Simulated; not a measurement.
Values are calculated unless marked as measured or tabulated.
Task: The mean radii <r> (bohr) of the occupied orbitals of an atom or ion are listed with their occupations. Code: a radial shooting solver on a logarithmic mesh with Libxc functionals. Model: Dirac Kohn-Sham, LDA (Slater exchange, Perdew-Wang correlation), spin-unpolarised, spherical densities, point nucleus.

| orbital | occ. | <r> |
|---|---|---|
| 1s1/2 | 2 | 0.009012 |
| 2s1/2 | 2 | 0.03705 |
| 2p1/2 | 2 | 0.02854 |
| 2p3/2 | 4 | 0.04282 |
| 3s1/2 | 2 | 0.09923 |
| 3p1/2 | 2 | 0.09173 |
| 3p3/2 | 4 | 0.1172 |
| 3d3/2 | 4 | 0.09968 |
| 3d5/2 | 6 | 0.1064 |
| 4s1/2 | 2 | 0.2134 |
| 4p1/2 | 2 | 0.2093 |
| 4p3/2 | 4 | 0.2555 |
| 4d3/2 | 4 | 0.2464 |
| 4d5/2 | 6 | 0.2582 |
| 4f5/2 | 6 | 0.2370 |
| 4f7/2 | 8 | 0.2424 |
| 5s1/2 | 2 | 0.4195 |
| 5p1/2 | 2 | 0.4261 |
| 5p3/2 | 4 | 0.5149 |
| 5d3/2 | 4 | 0.5399 |
| 5d5/2 | 6 | 0.5650 |
| 6s1/2 | 2 | 0.8377 |
| 6p1/2 | 2 | 0.8871 |
| 5f5/2 | 6 | 0.6348 |
| 5f7/2 | 8 | 0.6496 |
| 6p3/2 | 4 | 1.104 |
| 6d3/2 | 4 | 1.343 |
| 6d5/2 | 5 | 1.430 |
| 7s1/2 | 2 | 1.906 |
| 7p1/2 | 2 | 2.228 |
| 7p3/2 | 2 | 3.040 |
| 7d3/2 | 1 | 7.470 |

Name the element and its charge. Open shells, if any, fill j = l - 1/2 first.

Result: Z = 116, livermorium, charge 0: Lv in [Rn] 5f14 6d9 7s2 7p4 7d1. The 1s radius gives Z: for a bare nucleus <r> = (2 gamma + 1)/(2Z) with gamma = sqrt(1 - (Z/c)^2), 0.0089 bohr for Z = 116, and screening makes it slightly larger (0.009012 here). The occupations add up to 116, and the charge is Z minus that.

The run behind this needed 0.25 s (wall time) on one thread (processor not recorded).
